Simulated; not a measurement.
Cu4+, configuration [Ne] 3s1 3p6 3d7 4f1 (not the ground configuration). Calculated with a radial shooting solver on a logarithmic mesh with Libxc functionals: scalar-relativistic Kohn-Sham, r2SCAN, spin-polarised, spherical densities, finite nucleus; open shells are filled with parallel spins first; meta-GGA in the generalised Kohn-Sham scheme; Fermi nuclear charge, rms radius 3.8823 fm.

Radial electron density D(r) = 4 pi r^2 rho(r):

| r (bohr) | D(r) (e/bohr) | spin D(r) |
|---|---|---|
| 0.002624 | 1.397 | 0.00953 |
| 0.00303 | 1.808 | 0.0123 |
| 0.003472 | 2.299 | 0.0157 |
| 0.003977 | 2.912 | 0.0198 |
| 0.004593 | 3.723 | 0.0253 |
| 0.005263 | 4.672 | 0.0316 |
| 0.006078 | 5.906 | 0.0399 |
| 0.006963 | 7.319 | 0.0493 |
| 0.007978 | 9.004 | 0.0603 |
| 0.009213 | 11.11 | 0.0739 |
| 0.01056 | 13.41 | 0.0885 |
| 0.01219 | 16.17 | 0.106 |
| 0.01397 | 19.04 | 0.122 |
| 0.016 | 22.10 | 0.139 |
| 0.01848 | 25.41 | 0.156 |
| 0.02117 | 28.43 | 0.168 |
| 0.02445 | 31.29 | 0.175 |
| 0.02801 | 33.43 | 0.173 |
| 0.03209 | 34.80 | 0.162 |
| 0.03706 | 35.24 | 0.137 |
| 0.04246 | 34.65 | 0.105 |
| 0.04904 | 33.14 | 0.0642 |
| 0.05618 | 31.22 | 0.0291 |
| 0.06437 | 29.39 | 0.00988 |
| 0.07434 | 28.21 | 0.0235 |
| 0.08517 | 28.40 | 0.0834 |
| 0.09836 | 30.21 | 0.205 |
| 0.1127 | 33.18 | 0.372 |
| 0.1291 | 36.57 | 0.568 |
| 0.1491 | 39.32 | 0.771 |
| 0.1708 | 39.91 | 0.929 |
| 0.1957 | 37.90 | 1.05 |
| 0.226 | 33.13 | 1.20 |
| 0.259 | 27.33 | 1.46 |
| 0.2991 | 21.68 | 1.98 |
| 0.3426 | 18.36 | 2.78 |
| 0.3925 | 17.59 | 3.81 |
| 0.4533 | 18.89 | 4.96 |
| 0.5194 | 20.56 | 5.74 |
| 0.5998 | 21.10 | 5.95 |
| 0.6872 | 19.62 | 5.47 |
| 0.7873 | 16.39 | 4.51 |
| 0.9093 | 12.00 | 3.27 |
| 1.042 | 7.957 | 2.16 |
| 1.203 | 4.554 | 1.25 |
| 1.378 | 2.407 | 0.696 |
| 1.579 | 1.177 | 0.394 |
| 1.824 | 0.5660 | 0.269 |
| 2.089 | 0.3622 | 0.260 |
| 2.413 | 0.3261 | 0.298 |
| 2.765 | 0.3414 | 0.335 |
| 3.167 | 0.3454 | 0.344 |
| 3.658 | 0.3067 | 0.307 |
| 4.191 | 0.2323 | 0.232 |
| 4.84 | 0.1401 | 0.140 |
| 5.545 | 0.06869 | 0.0687 |
| 6.353 | 0.02590 | 0.0259 |
| 7.337 | 0.006666 | 0.00667 |
| 8.405 | 0.001311 | 0.00131 |
| 9.707 | 0.0001556 | 0.000156 |

D(r) has 4 maxima, at r = 0.0365, 0.165, 0.581, 3.02 bohr, and minima at 0.0780, 0.383, 2.37 bohr, inside which lie 2.09, 10.94, 24.18 electrons.

Cost: the run behind this needed 0.2 s of wall time on one thread of Arm Neoverse N1. The host was shared with other jobs, which can slow a run.
